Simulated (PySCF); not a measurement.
Molecule: SMILES F[SiH2]/C=C/[SiH3], C2H7FSi2.

Bonds (- single, = double, # triple, : aromatic): F1-Si2 1.630 Å, Si2-C3 1.861 Å, C3=C4 1.345 Å, C4-Si5 1.875 Å. Si2 carries H6, H7; C3 carries H8; C4 carries H9; Si5 carries H10, H11, H12. Stereochemistry as in F[SiH2]/C=C/[SiH3].

Spin–spin couplings on one PBE0-D3(BJ)/def2-SVP geometry, PySCF 2.14, gas phase, non-relativistic, equivalent pairs averaged (spin–dipole term only in couplings to heteroatoms); isotopes ¹⁹F, ²⁹Si, ¹H, ¹³C; functional B3LYP.

**Question.** How do the couplings (Hz) change with the basis set? Times are CPU seconds on 1 thread of an Arm Neoverse V1, shared host. Far from the basis limit: 6-31G*, pcJ-0, def2-TZVP, cc-pVTZ.

**Answer.** 
| basis set | functions | ¹J(F1,Si2) | ¹J(Si2,H6) | ¹J(Si5,H10) | ¹J(C4,H9) | ¹J(C3,H8) | ¹J(Si2,C3) | ¹J(C3,C4) | core-s |
| --- | --- | --- | --- | --- | --- | --- | --- | --- | --- |
| 6-31G* | 92 | 260.0 | -199.1 | -181.3 | 159.4 | 157.3 | -75.5 | 71.1 | 12 |
| pcJ-0 | 94 | 652.9 | -234.5 | -213.0 | 139.0 | 137.3 | -55.4 | 41.4 | 13 |
| def2-TZVP | 209 | 356.5 | -193.6 | -168.5 | 149.2 | 148.7 | -64.0 | 55.5 | 43 |
| pcJ-1 | 213 | 392.6 | -246.4 | -215.0 | 157.8 | 157.6 | -73.2 | 58.7 | 47 |
| cc-pVTZ | 256 | 330.5 | -179.1 | -156.5 | 142.3 | 141.9 | -64.9 | 68.5 | 58 |

The Fermi-contact term samples the wavefunction at the nucleus, which is why sets with added tight s functions (names with J) are made for couplings.
